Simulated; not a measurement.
Molecular dynamics, step by step

CH2KO2 (charge +1), singlet, PBE0-D4/def2-SVP. Settings (timestep in fs, temperature in K; T counts 12 degrees of freedom):

```yaml
hamiltonian: {xc: pbe0, dispersion: d4}
md: {n_steps: 30, timestep: 1.0, temperature: 1000, ensemble: nve, seed: 755, initial_velocities: maxwell_boltzmann}
```

Start:

```xyz
6
angstrom
K -0.3253 -0.0270 -3.2333
O 0.5452 -0.2009 1.4404
C -0.2776 0.1786 0.5004
O -0.1063 0.0139 -0.6889
H 1.3221 -0.6378 1.0558
H -1.1582 0.6731 0.9257
```

| step | time (fs) | potential energy less the start (meV) | kinetic energy (meV) | T (K) |
| --- | --- | --- | --- | --- |
| 0 | 0.00 | 0.0 | 517.0 | 1000 |
| 2 | 2.00 | 104.8 | 416.4 | 805 |
| 4 | 4.00 | 252.4 | 269.4 | 521 |
| 6 | 6.00 | 354.6 | 169.8 | 328 |
| 8 | 8.00 | 293.4 | 229.4 | 444 |
| 10 | 10.00 | 146.8 | 372.7 | 721 |
| 12 | 12.00 | 104.6 | 414.8 | 802 |
| 14 | 14.00 | 162.8 | 358.3 | 693 |
| 16 | 16.00 | 224.6 | 296.5 | 574 |
| 18 | 18.00 | 267.8 | 255.0 | 493 |
| 20 | 20.00 | 221.0 | 299.8 | 580 |
| 22 | 22.00 | 183.6 | 337.1 | 652 |
| 24 | 24.00 | 163.2 | 358.2 | 693 |
| 26 | 26.00 | 150.5 | 368.8 | 713 |
| 28 | 28.00 | 230.4 | 291.8 | 564 |
| 30 | 30.00 | 284.3 | 237.2 | 459 |

Step 2, positions (Å) and forces (eV/Å):

| atom | x | y | z | Fx | Fy | Fz |
| --- | --- | --- | --- | --- | --- | --- |
| K1 | -0.329 | -0.027 | -3.232 | 0.020 | -0.002 | 0.076 |
| O2 | 0.544 | -0.208 | 1.435 | -1.485 | 0.889 | 0.646 |
| C3 | -0.302 | 0.196 | 0.510 | 2.800 | -1.866 | -2.031 |
| O4 | -0.076 | 0.011 | -0.697 | -0.872 | 0.650 | 1.622 |
| H5 | 1.347 | -0.634 | 1.128 | 0.297 | -0.173 | -0.678 |
| H6 | -1.189 | 0.644 | 0.924 | -0.759 | 0.501 | 0.363 |

Step 6, positions (Å) and forces (eV/Å):

| atom | x | y | z | Fx | Fy | Fz |
| --- | --- | --- | --- | --- | --- | --- |
| K1 | -0.338 | -0.028 | -3.230 | 0.036 | -0.002 | 0.081 |
| O2 | 0.531 | -0.217 | 1.429 | -1.215 | 0.849 | 0.906 |
| C3 | -0.323 | 0.211 | 0.507 | 2.789 | -2.302 | -2.205 |
| O4 | -0.024 | 0.011 | -0.701 | -1.833 | 1.261 | 2.460 |
| H5 | 1.396 | -0.628 | 1.195 | -0.951 | 0.464 | -0.707 |
| H6 | -1.295 | 0.625 | 0.943 | 1.174 | -0.269 | -0.536 |

Step 12, positions (Å) and forces (eV/Å):

```json
{"atom": "K1", "x": "-0.350", "y": "-0.029", "z": "-3.226", "Fx": "0.047", "Fy": "0.003", "Fz": "0.077"}
{"atom": "O2", "x": "0.487", "y": "-0.213", "z": "1.437", "Fx": "-0.118", "Fy": "0.314", "Fz": "0.713"}
{"atom": "C3", "x": "-0.291", "y": "0.182", "z": "0.463", "Fx": "1.350", "Fy": "-1.157", "Fz": "1.834"}
{"atom": "O4", "x": "0.026", "y": "0.031", "z": "-0.674", "Fx": "-0.132", "Fy": "0.248", "Fz": "-2.753"}
{"atom": "H5", "x": "1.330", "y": "-0.549", "z": "1.086", "Fx": "-0.098", "Fy": "-0.018", "Fz": "-0.064"}
{"atom": "H6", "x": "-1.218", "y": "0.563", "z": "0.853", "Fx": "-1.050", "Fy": "0.610", "Fz": "0.194"}
```

Last step (30):

```xyz
6
angstrom
K -0.3838 -0.0323 -3.2101
O 0.4238 -0.2173 1.5150
C -0.2780 0.1297 0.3776
O 0.1672 0.0880 -0.7400
H 1.3375 -0.5579 1.4527
H -1.3149 0.4665 0.7209
```

Hardware: 2 CPU threads, shared host. Wall time about 54 s.
